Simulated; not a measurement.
Bonds to the group Y in adamantane-like cage (HSn)3(YSn)O6. All species are isolated molecules in the gas phase. Each species was relaxed from one start; no search for lower structures was made at this level. In the def2 sets, heavy atoms carry core potentials. Strings in code marks are SMILES.

Computed with B3LYP-D3(BJ)/def2-SVP. All candidates: neutral, multiplicity 1. B3LYP has the VWN-RPA correlation part, as in Gaussian.

```yaml
HOMO: -7.08 eV
HOMO–LUMO gap: 5.03 eV
LUMO: -2.05 eV
```

Say which member has these values.
A) adamantane-like cage (HSn)3(cyclopentylSn)O6
B) adamantane-like cage (HSn)3(2,2,2-trifluoroethylSn)O6
C) adamantane-like cage (HSn)3(methylSn)O6
D) adamantane-like cage (HSn)3(allylSn)O6

D, adamantane-like cage (HSn)3(allylSn)O6. The others give adamantane-like cage (HSn)3(methylSn)O6: -7.70 eV, 5.72 eV, -1.98 eV; adamantane-like cage (HSn)3(cyclopentylSn)O6: -7.62 eV, 5.70 eV, -1.92 eV; adamantane-like cage (HSn)3(2,2,2-trifluoroethylSn)O6: -7.93 eV, 5.70 eV, -2.23 eV
